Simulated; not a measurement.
Abridged output of a molecular run:

```
Functional definition: HF
1742 factors; integrals over basis functions are off by at most 9.8e-4 eV
mean field evaluation 1: about -21950.8799 eV, gradient 4.7e1 eV
mean field evaluation 2: about -21951.3075 eV, gradient 4.7e1 eV
mean field evaluation 4: about -21956.7059 eV, gradient 5.3e0 eV
mean field evaluation 8: about -21956.8496 eV, gradient 6.4e-1 eV
mean field evaluation 16: about -21956.8531 eV, gradient 2.7e-6 eV
mean field -21956.85305234 eV, -806.8994667838 hartree, gradient 2.6e-6 eV, S^2 0.000000; 0 other end points of the search recorded, 0 dependent functions left out
14 core orbitals not correlated: weight in the atoms' cores, before any rotation towards them, 1.000 or more for the frozen orbitals, at most 0.000 for the correlated occupied ones
reference -21956.85305234 eV, -806.8994667838 hartree; 17, 17 occupied and 261, 261 virtual orbitals, 1742 factors
second order -27.88429519 eV of doubles, -0.00000000 eV of singles
cycle   1  -27.92537577 eV  change   -4.1e-2 eV  update   1.4e-1
cycle   2  -28.76951942 eV  change   -8.4e-1 eV  update   4.6e-2
cycle   3  -28.99781980 eV  change   -2.3e-1 eV  update   2.5e-2
cycle   4  -28.97281721 eV  change    2.5e-2 eV  update   6.6e-3
cycle   5  -28.96970726 eV  change    3.1e-3 eV  update   3.4e-3
cycle   6  -28.97193097 eV  change   -2.2e-3 eV  update   1.2e-3
cycle   7  -28.97151897 eV  change    4.1e-4 eV  update   5.3e-4
cycle   8  -28.97127923 eV  change    2.4e-4 eV  update   2.0e-4
cycle   9  -28.97137720 eV  change   -9.8e-5 eV  update   8.9e-5
cycle  10  -28.97143910 eV  change   -6.2e-5 eV  update   3.1e-5
cycle  11  -28.97139639 eV  change    4.3e-5 eV  update   1.4e-5
cycle  12  -28.97141176 eV  change   -1.5e-5 eV  update   5.7e-6
perturbative correction -1.28070093 eV, -0.0470648911 hartree
Total energy: -21987.10516503 eV, -808.0112114197 hartree
```

Its atoms:

Z-matrix (Å, degrees):
```
C
C 1 1.473
O 1 1.488 2 113.3
Si 1 1.885 2 117.3 3 -139.7
Si 1 1.831 2 117.3 3 65.5
O 2 1.205 1 123.6 3 167.2
H 2 1.112 1 114.4 3 -12.4
H 4 1.486 1 106.8 2 177.5
H 4 1.484 1 110.3 2 58.4
H 4 1.481 1 109.9 2 -63.7
H 5 1.476 1 121.1 2 -1.7
H 5 1.475 1 120.2 2 155.2
```

Q: Which basis set was used?
A. def2-QZVPP
B. cc-pV(D+d)Z
C. def2-SVPD
D. def2-TZVPP

A: D. It gives 292 functions.

Q: Write the keys of the input that set method, charge and spin (a neutral closed shell needs none for the last two).

A: 
```yaml
correlation: {method: ccsd_t}
```

Wall time of a run on this molecule (12 atoms): CCSD(T)/def2-TZVPP single point, 7.3 min. It ran on 4 threads of Arm Neoverse V1. The host was shared with other jobs. The program was a development build.
